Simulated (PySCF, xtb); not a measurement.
(1E)-1-chloro-1-fluorobuta-1,3-diene (C4H4ClF), SMILES C=C/C=C(\F)Cl.

GFN2-xTB (xtb 6.7.1) at its own geometry gives an orbital gap of 3.45 eV and a dipole moment of 2.02 D.

Coordinates come from a r2SCAN-D4/def2-SVP optimisation. One conformer was computed; it need not be the lowest.

### Question
What does PBE0/def2-TZVP run with PySCF give? (An estimate is asked for; the answer gives what the named calculation found.)

### Answer
gap 5.55 eV (levels -6.72 and -1.17 eV), dipole 1.16 D.
